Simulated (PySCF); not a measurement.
Ionisation energy of No⁹⁹⁺ by level of theory

No⁹⁹⁺ [He] 2s1 (2S) → No¹⁰⁰⁺ 1s2 (1S), as a difference of total energies. Calculation: PySCF 2.14, in an uncontracted even-tempered set (17 s from 99 bohr⁻², ratio 2.2; 8 p from 150 bohr⁻², ratio 2.4; 5 d from 450 bohr⁻², ratio 2.4; 5 f from 670 bohr⁻², ratio 2.4; 4 g from 1000 bohr⁻², ratio 2.4); no relativity, point nucleus. Correlated levels: nothing frozen; virtual orbitals above 40 to 60 times the deepest correlated orbital energy dropped. The calculations carry no spin-orbit coupling.

```tsv
method	ionisation energy (eV)
UHF	34290.8
LDA	34276.5
PBE	34299.1
PBE0	34297.1
r2SCAN	34284.7
MN15	34302.7
TPSSh	34297.0
MP2 (all electrons)	34291.0
SCS-MP2 (all electrons)	34291.0
```

The gap to the reference is mostly relativistic.

For comparison: 42632 ± 6 eV (theoretical estimate listed by NIST; NIST Atomic Spectra Database, ionization energies).
